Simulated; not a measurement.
`CB(Cl)[SeH]` + `[CH2]1[AlH][Zn]1` → `[CH3][Al]1[CH2][Zn]1` + `ClB[SeH]`  (formal exchange of groups at a C–B bond)

Isolated molecules relaxed with PBE0-D4/def2-TZVP; ΔE leaves out vibrations. CCSD(T)/CBS is the MP2 limit (def2-TZVPP, def2-QZVPP) plus CCSD(T) − MP2 in def2-TZVPP, frozen cores. For Se outer-core shells are correlated without core-valence functions, which leaves a few kJ/mol of doubt a bond. Scalar relativity is left out up to krypton. One conformer a species, not always the lowest.

`CB(Cl)[SeH]`:

Cartesian coordinates in Å:
```
C -0.794 -0.299 0.388
B 0.188 0.379 -0.610
Cl -0.449 1.184 -2.043
Se 2.109 0.434 -0.431
H -1.499 0.446 0.770
H -1.400 -1.043 -0.140
H -0.308 -0.783 1.235
H 2.154 -0.318 0.830
```

`[CH2]1[AlH][Zn]1`:

Cartesian coordinates in Å:
```
C -0.682 0.055 0.379
Al 1.053 0.343 -0.312
Zn -0.498 -1.128 -1.521
H -0.914 0.088 1.449
H -1.504 0.519 -0.186
H 2.545 0.123 0.191
```

`[CH3][Al]1[CH2][Zn]1`:

```xyz
9

C    -0.222    1.722    0.421
Al   -0.384   -0.219    0.319
C     0.186   -1.642   -0.795
Zn    0.929   -2.095    1.245
H    -1.005    2.170    1.038
H    -0.281    2.162   -0.579
H     0.742    1.996    0.860
H    -0.367   -2.582   -0.648
H     0.403   -1.512   -1.861
```

`ClB[SeH]`:

Z-matrix (Å, degrees):
```
B
Cl 1 1.743
Se 1 1.916 2 118.9
H 1 1.188 2 119.6 3 180.0
H 3 1.469 1 94.6 2 180.0
```

```tsv
species	MP2/CBS(def2) energy (Eh)
`CB(Cl)[SeH]`	-2925.74337
`[CH2]1[AlH][Zn]1`	-2060.15708
`[CH3][Al]1[CH2][Zn]1`	-2099.42028
`ClB[SeH]`	-2886.47968
```

Problem. Work out ΔE.

Solution. ΔE = (-2099.42028) + (-2886.47968) − (-2925.74337) − (-2060.15708) = 0.00049 Eh = +1.3 kJ/mol. CCSD(T)/CBS gives +3.3 kJ/mol.

Largest T1 diagnostic among the species: 0.020, so the coupled-cluster value is less sure than usual.

At CCSD(T), def2-SVP lies +7.9 kJ/mol from the extrapolated value and def2-TZVPP −0.1 kJ/mol. The D4 term adds +4.2 kJ/mol with B3LYP and +2.1 kJ/mol with PBE0; it sums over pairs of atoms, weighted by their polarisabilities, and B3LYP, whose exchange is more repulsive, gets the larger term. Leaving LDA and LC-ωPBE aside and taking each functional with its dispersion term where it has one, the values, not all of them listed here, spread over 15.7 kJ/mol, from B2PLYP to B97M-V. LDA lies +6.1 kJ/mol from PBE without D4.

B3LYP here is the variant with VWN-RPA as its local correlation; programs differ in this.

Wall-clock times of runs on species here (5 to 9 atoms): LC-wPBE/def2-TZVPP single point (3 runs), 2.2 to 3.2 s each; PBE0-D4/def2-TZVPP single point (4 runs), 2.5 to 3.5 s each; B97M-V/def2-TZVPP single point (4 runs), 7.5 to 12 s each; MP2/def2-QZVPP single point (2 runs), 16 to 17 s each; CCSD(T)/def2-TZVPP single point (2 runs), 41 to 83 s each; PBE0-D4/def2-TZVP vibrational analysis (4 runs), 78 s to 1.8 min each. They ran on 2 to 4 threads of Arm Neoverse V1 (where recorded). Some hosts were shared, and the program was a development build.
